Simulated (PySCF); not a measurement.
Correlation energy of At (astatine, neutral)

[Xe] 4f14 5d10 6s2 6p5, 2P determinant. All numbers are calculated (PySCF 2.14, a scalar-relativistic core potential, in aug-cc-pVDZ-PP with ECP60MDF (5s4p3d, 32 functions)). Frozen: 5s2 5p6 5d10; 7 electrons correlated.

MP2 pair energies summed by pair of shells (mhartree):

| pair | energy | share (%) |
| --- | --- | --- |
| 6p-6p | -47.89 | 67.6 |
| 6s-6p | -19.39 | 27.4 |
| 6s-6s | -3.52 | 5.0 |

Total MP2 correlation energy: -70.80 mhartree.

Same-spin part -18.39 and opposite-spin part -52.40 mhartree; SCS-MP2 scales them by 1/3 and 6/5 to -69.01 mhartree.

| level | correlation energy (mhartree) |
| --- | --- |
| CCSD | -82.08 |
| (T) | -1.21 |
| CCSD(T) | -83.29 |

Diagnostics: T1 = 0.0081, D1 = 0.0162, largest double amplitude 0.032.

Spin-orbit coupling, absent here, splits the open shell strongly.

Cost of the coupled-cluster step: 0.23 s of wall time on 1 thread of Intel(R) Xeon(R) Platinum 8375C CPU @ 2.90GHz (shared host), for 7 correlated electrons.
